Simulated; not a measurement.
Values are calculated unless marked as measured or tabulated.
All-electron atom: the tungsten ion W5+ in [Xe] 4f13 5d2 (not the ground configuration). Code: a radial shooting solver on a logarithmic mesh with Libxc functionals. Model: scalar-relativistic Kohn-Sham, PBEsol, spin-polarised, spherical densities, finite nucleus; open shells are filled with parallel spins first (spin-orbit coupling, left out, can overturn this in heavy ions); Fermi nuclear charge, rms radius 5.3658 fm.

Normalised radial functions P(r) = r R(r), r in bohr:

| r | 5s up | 5s down | 5d down |
|---|---|---|---|
| 0.001373 | 0.0846 | 0.0849 | 0.0000 |
| 0.001585 | 0.0937 | 0.0942 | 0.0000 |
| 0.001831 | 0.1036 | 0.1040 | 0.0000 |
| 0.002097 | 0.1135 | 0.1140 | 0.0000 |
| 0.002422 | 0.1245 | 0.1250 | 0.0001 |
| 0.002797 | 0.1359 | 0.1364 | 0.0001 |
| 0.00323 | 0.1474 | 0.1481 | 0.0001 |
| 0.003701 | 0.1583 | 0.1590 | 0.0002 |
| 0.004274 | 0.1693 | 0.1701 | 0.0003 |
| 0.004936 | 0.1794 | 0.1802 | 0.0005 |
| 0.005656 | 0.1874 | 0.1882 | 0.0007 |
| 0.006531 | 0.1935 | 0.1944 | 0.0010 |
| 0.007543 | 0.1963 | 0.1971 | 0.0014 |
| 0.008642 | 0.1948 | 0.1956 | 0.0020 |
| 0.009981 | 0.1877 | 0.1885 | 0.0030 |
| 0.01153 | 0.1735 | 0.1743 | 0.0043 |
| 0.01321 | 0.1526 | 0.1532 | 0.0062 |
| 0.01525 | 0.1213 | 0.1218 | 0.0089 |
| 0.01761 | 0.0799 | 0.0802 | 0.0128 |
| 0.02018 | 0.0316 | 0.0317 | 0.0178 |
| 0.0233 | -0.0283 | -0.0284 | 0.0251 |
| 0.02691 | -0.0946 | -0.0950 | 0.0350 |
| 0.03083 | -0.1592 | -0.1599 | 0.0474 |
| 0.03561 | -0.2234 | -0.2244 | 0.0644 |
| 0.04113 | -0.2750 | -0.2762 | 0.0861 |
| 0.04712 | -0.3031 | -0.3044 | 0.1112 |
| 0.05441 | -0.3010 | -0.3023 | 0.1426 |
| 0.06284 | -0.2579 | -0.2590 | 0.1781 |
| 0.07258 | -0.1698 | -0.1705 | 0.2155 |
| 0.08315 | -0.0487 | -0.0488 | 0.2491 |
| 0.09603 | 0.1062 | 0.1067 | 0.2775 |
| 0.1109 | 0.2632 | 0.2644 | 0.2914 |
| 0.1271 | 0.3820 | 0.3836 | 0.2837 |
| 0.1467 | 0.4401 | 0.4420 | 0.2462 |
| 0.1695 | 0.3984 | 0.4001 | 0.1736 |
| 0.1942 | 0.2572 | 0.2582 | 0.0731 |
| 0.2242 | 0.0176 | 0.0175 | -0.0594 |
| 0.259 | -0.2634 | -0.2648 | -0.2021 |
| 0.2967 | -0.4976 | -0.4999 | -0.3242 |
| 0.3426 | -0.6345 | -0.6373 | -0.4136 |
| 0.3957 | -0.5987 | -0.6012 | -0.4371 |
| 0.4533 | -0.3934 | -0.3949 | -0.3850 |
| 0.5236 | -0.0326 | -0.0324 | -0.2504 |
| 0.6046 | 0.3942 | 0.3963 | -0.0486 |
| 0.6927 | 0.7683 | 0.7719 | 0.1795 |
| 0.8 | 1.0516 | 1.0557 | 0.4279 |
| 0.9239 | 1.1711 | 1.1742 | 0.6492 |
| 1.059 | 1.1309 | 1.1319 | 0.8057 |
| 1.222 | 0.9629 | 0.9611 | 0.8962 |
| 1.412 | 0.7266 | 0.7227 | 0.9019 |
| 1.63 | 0.4852 | 0.4806 | 0.8299 |
| 1.868 | 0.2941 | 0.2904 | 0.7082 |
| 2.157 | 0.1508 | 0.1489 | 0.5491 |
| 2.491 | 0.0661 | 0.0655 | 0.3861 |
| 2.854 | 0.0258 | 0.0257 | 0.2498 |
| 3.297 | 0.0079 | 0.0078 | 0.1391 |
| 3.807 | 0.0019 | 0.0019 | 0.0671 |
| 4.362 | 0.0004 | 0.0004 | 0.0290 |
| 5.037 | 0.0001 | 0.0001 | 0.0100 |

5s up: eigenvalue -143.19 eV, 4 radial nodes at r = 0.0218, 0.0872, 0.226, 0.530 bohr, <r> = 1.04 bohr, 90 % of the charge inside 1.49 bohr. 5s down: eigenvalue -141.53 eV, 4 radial nodes at r = 0.0218, 0.0872, 0.226, 0.529 bohr, <r> = 1.04 bohr, 90 % of the charge inside 1.48 bohr. 5d down (empty): eigenvalue -58.156 eV, 2 radial nodes at r = 0.211, 0.623 bohr, <r> = 1.54 bohr, 90 % of the charge inside 2.28 bohr.

Timing: the run behind this took 0.34 s (wall time) on one thread (processor not recorded).
